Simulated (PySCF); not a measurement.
Isomers of C7H12N2O.

All values: PBE0/pcSseg-1 (PySCF) at GFN2-xTB geometries, gas phase, one conformer each.

Problem. Rank by dipole moment, highest first.
A. `[CH3:1][C:2](=[O:3])[NH:4][C@@H:5]1[CH:6]=[N:7][CH2:8][CH2:9][CH2:10]1` with C1–C2–N4–C5 -177°, C2–N4–C5–C6 -129°, N4–C5–C6–N7 -144°, C6–N7–C8–C9 -12°, N7–C8–C9–C10 43°, C8–C9–C10–C5 -61°
B. `[CH3:1][O:2][c:3]1[cH:4][cH:5][n:6][n:7]1[CH:8]([CH3:9])[CH3:10]` with C1–O2–C3–C4 0°, N6–N7–C8–C9 61°
C. `[CH2:1]=[C:2]([CH3:3])[C@@H:4](/[CH:5]=[N:6]/[CH3:7])[NH:8][CH:9]=[O:10]` with C1–C2–C4–C5 -49°, C2–C4–C5–N6 114°, C2–C4–N8–C9 82°, C4–N8–C9–O10 -2°
D. `Cc1nnc(C(C)(C)C)o1`
E. `[CH2:1]=[CH:2][C:3]1=[N:4][N:5]([CH3:6])[CH2:7][C@@H:8]1[O:9][CH3:10]` with C1–C2–C3–N4 179°, C7–C8–O9–C10 79°

Solution. C (4.02 D), D (3.54 D), A (3.32 D), E (3.14 D), B (2.81 D).

Problem. Rank by HOMO–LUMO gap, highest first.
A. `[CH3:1][O:2][c:3]1[cH:4][cH:5][n:6][n:7]1[CH:8]([CH3:9])[CH3:10]` with C1–O2–C3–C4 0°, N6–N7–C8–C9 61°
B. `[CH2:1]=[C:2]([CH3:3])[C@@H:4](/[CH:5]=[N:6]/[CH3:7])[NH:8][CH:9]=[O:10]` with C1–C2–C4–C5 -49°, C2–C4–C5–N6 114°, C2–C4–N8–C9 82°, C4–N8–C9–O10 -2°
C. `[CH3:1][CH2:2][C:3](=[O:4])[N:5]([CH3:6])[CH2:7][CH2:8][C:9]#[N:10]` with C1–C2–C3–O4 -3°, C2–C3–N5–C6 5°, C3–N5–C7–C8 -80°, N5–C7–C8–C9 -66°
D. `[CH2:1]=[CH:2][C:3]1=[N:4][N:5]([CH3:6])[CH2:7][C@@H:8]1[O:9][CH3:10]` with C1–C2–C3–N4 179°, C7–C8–O9–C10 79°
E. `[CH3:1][C:2](=[O:3])[NH:4][C@@H:5]1[CH:6]=[N:7][CH2:8][CH2:9][CH2:10]1` with C1–C2–N4–C5 -177°, C2–N4–C5–C6 -129°, N4–C5–C6–N7 -144°, C6–N7–C8–C9 -12°, N7–C8–C9–C10 43°, C8–C9–C10–C5 -61°

Solution. C (7.81 eV), A (7.36 eV), B (6.74 eV), E (6.61 eV), D (4.94 eV).

Problem. Rank by the highest IAO charge on any atom, lowest value first.
A. `CC1=NN=C(C(C)(C)C)O1`
B. `[CH3:1][CH2:2][C:3](=[O:4])[N:5]([CH3:6])[CH2:7][CH2:8][C:9]#[N:10]` with C1–C2–C3–O4 -3°, C2–C3–N5–C6 5°, C3–N5–C7–C8 -80°, N5–C7–C8–C9 -66°
C. `[CH2:1]=[CH:2][C:3]1=[N:4][N:5]([CH3:6])[CH2:7][C@@H:8]1[O:9][CH3:10]` with C1–C2–C3–N4 179°, C7–C8–O9–C10 79°
D. `[CH3:1][O:2][c:3]1[cH:4][cH:5][n:6][n:7]1[CH:8]([CH3:9])[CH3:10]` with C1–O2–C3–C4 0°, N6–N7–C8–C9 61°
E. `[CH3:1][C:2](=[O:3])[NH:4][C@@H:5]1[CH:6]=[N:7][CH2:8][CH2:9][CH2:10]1` with C1–C2–N4–C5 -177°, C2–N4–C5–C6 -129°, N4–C5–C6–N7 -144°, C6–N7–C8–C9 -12°, N7–C8–C9–C10 43°, C8–C9–C10–C5 -61°
F. `[CH2:1]=[C:2]([CH3:3])[C@@H:4](/[CH:5]=[N:6]/[CH3:7])[NH:8][CH:9]=[O:10]` with C1–C2–C4–C5 -49°, C2–C4–C5–N6 114°, C2–C4–N8–C9 82°, C4–N8–C9–O10 -2°

Solution. C (+0.171 e), D (+0.243 e), A (+0.289 e), F (+0.306 e), B (+0.415 e), E (+0.437 e).

All values together:

| SMILES | μ (D) | HOMO (eV) | LUMO (eV) | lowest IAO charge (e) | highest IAO charge (e) | lowest Hirshfeld charge (e) | highest Hirshfeld charge (e) |
| --- | --- | --- | --- | --- | --- | --- | --- |
| C=CC1=NN(C)C[C@@H]1OC | 3.14 | -5.57 | -0.63 | -0.384 (O) | +0.171 (H) | -0.133 (O) | +0.053 (H) |
| CCC(=O)N(C)CCC#N | 2.77 | -7.25 | 0.56 | -0.518 (O) | +0.415 (C) | -0.271 (O) | +0.177 (C) |
| CC(=O)N[C@@H]1C=NCCC1 | 3.32 | -6.78 | -0.18 | -0.501 (O) | +0.437 (C) | -0.288 (O) | +0.178 (C) |
| C=C(C)[C@@H](/C=N/C)NC=O | 4.02 | -7.06 | -0.32 | -0.506 (O) | +0.306 (C) | -0.284 (O) | +0.130 (C) |
| COc1ccnn1C(C)C | 2.81 | -6.31 | 1.05 | -0.425 (C) | +0.243 (C) | -0.145 (N) | +0.101 (C) |
| Cc1nnc(C(C)(C)C)o1 | 3.54 | -7.52 | -0.08 | -0.445 (C) | +0.289 (C) | -0.166 (N) | +0.133 (C) |

Conformers: `[CH2:1]=[CH:2][C:3]1=[N:4][N:5]([CH3:6])[CH2:7][C@@H:8]1[O:9][CH3:10]` with C1–C2–C3–N4 179°, C7–C8–O9–C10 79°; `[CH3:1][CH2:2][C:3](=[O:4])[N:5]([CH3:6])[CH2:7][CH2:8][C:9]#[N:10]` with C1–C2–C3–O4 -3°, C2–C3–N5–C6 5°, C3–N5–C7–C8 -80°, N5–C7–C8–C9 -66°; `[CH3:1][C:2](=[O:3])[NH:4][C@@H:5]1[CH:6]=[N:7][CH2:8][CH2:9][CH2:10]1` with C1–C2–N4–C5 -177°, C2–N4–C5–C6 -129°, N4–C5–C6–N7 -144°, C6–N7–C8–C9 -12°, N7–C8–C9–C10 43°, C8–C9–C10–C5 -61°; `[CH2:1]=[C:2]([CH3:3])[C@@H:4](/[CH:5]=[N:6]/[CH3:7])[NH:8][CH:9]=[O:10]` with C1–C2–C4–C5 -49°, C2–C4–C5–N6 114°, C2–C4–N8–C9 82°, C4–N8–C9–O10 -2°; `[CH3:1][O:2][c:3]1[cH:4][cH:5][n:6][n:7]1[CH:8]([CH3:9])[CH3:10]` with C1–O2–C3–C4 0°, N6–N7–C8–C9 61°.

Run times: 6 timed runs behind this (PBE0/pcSseg-1 NMR shielding; inputs of 22 atoms) took 48 s to 2.4 min of wall time each (median 55 s), on one thread of Arm Neoverse V1 (where recorded). Some hosts were shared with other jobs.
